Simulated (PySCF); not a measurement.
C₇H₇OPS.
Numbering: `[CH3:1][S:2][c:3]1[cH:4][cH:5][c:6]([CH:7]=[O:8])[p:9][cH:10]1` (hydrogens: H11, H12, H13 on C1; H14 on C4; H15 on C5; H16 on C7; H17 on C10)

Cartesian coordinates in Å at the PBE0-D3(BJ)/def2-SVP level; atoms count from 1:
```
atom  x, y, z in Å
C1     3.1912    0.2620   -0.4953
S2     2.5216   -0.8690    0.7314
C3     0.7928   -0.5611    0.7079
C4     0.1909    0.3958   -0.1221
C5    -1.1821    0.6154   -0.1227
C6    -2.1027   -0.0664    0.6726
C7    -3.5308    0.2854    0.5400
O8    -4.4341   -0.2320    1.1477
P9    -1.6695   -1.3200    1.8204
C10    0.0388   -1.3521    1.5924
H11    3.0173    1.3127   -0.2215
H12    4.2738    0.0758   -0.5040
H13    2.7919    0.0577   -1.4994
H14    0.8051    0.9943   -0.7945
H15   -1.5721    1.3830   -0.8030
H16   -3.7298    1.1049   -0.2019
H17    0.5885   -2.0742    2.2079
```

Theory: TDDFT CAM-B3LYP/def2-SVPD, vertical, gas phase, core orbitals frozen in the response (PySCF 2.14.0, density-fitted response routines).

Frontier orbitals with the atoms that hold most of them (Löwdin shares over 4%, at most four atoms; ? is withheld):

```
orbital  ε (eV)                            atoms
 HOMO-3   -9.55  P9 51%, O8 12%, C6 11%, C10 10%
 HOMO-2   -8.92   O8 50%, P9 13%, C7 13%, C6 10%
 HOMO-1   -8.82  P9 27%, C10 26%, C4 14%, C5 10%
   HOMO   -7.90                                ?
   LUMO       ?                                ?
 LUMO+1   -0.49  C10 20%, C5 19%, P9 15%, C3 11%
 LUMO+2    0.79   S2 38%, C1 15%, H11 9%, H13 9%
```

Task: Give the leading atoms of the LUMO.

Result: P9 (bonded to 2 C) 25%; C6 (bonded to 2 C and P) 14%; C7 (bonded to C, O and H) 12%; O8 (bonded to C) 11%. By element: carbon 25% or more, phosphorus 25%, oxygen 11%.

Task: Which atoms hold the HOMO, and with what shares?

Result: S2 (bonded to 2 C) 41%; C6 (bonded to 2 C and P) 12%; C3 (bonded to 2 C and S) 11%; C4 (bonded to 2 C and H) 9%. By element: sulfur 41%, carbon 31% or more.

Task: What is the LUMO energy, and the HOMO–LUMO gap?

Result: ε(LUMO) = -1.40 eV; the gap is 6.50 eV (0.2391 hartree).

Task: How does S1 compare with the orbital gap of 6.50 eV?

Result: S1 is at 3.70 eV (f = 0.0010), 2.80 eV below the gap, made of HOMO-2→LUMO (80%), HOMO-2→LUMO+5 (10%). Its leading pair isn't HOMO and LUMO; the energies of that pair differ by 7.53 eV. 

Task: Give energy, strength and leading configuration of S1, S2 and S7, and follow the Löwdin shares of the leading atoms from the occupied to the empty orbital.

Result: 
- S1 (3.70 eV, f 0.0010), HOMO-2→LUMO (80%): O8 50% → 11%, P9 13% → 25%, C6 10% → 14%
- S2 (4.07 eV, f 0.153), HOMO→LUMO (76%): S2 41% → at most 12%, C6 12% → 14%, P9 at most 9% → 25%
- S7 (5.54 eV, f 0.209), HOMO-1→LUMO+1 (76%): P9 27% → 15%, C10 26% → 20%, C5 10% → 19%

One conformer stands for the species.

Time and hardware: the TDDFT CAM-B3LYP/def2-SVPD run behind this (17 atoms in its input) took 9.1 min of wall time on one thread of Arm Neoverse V1, with a peak memory of 1.4 GiB. The host was shared, so the time is rough.
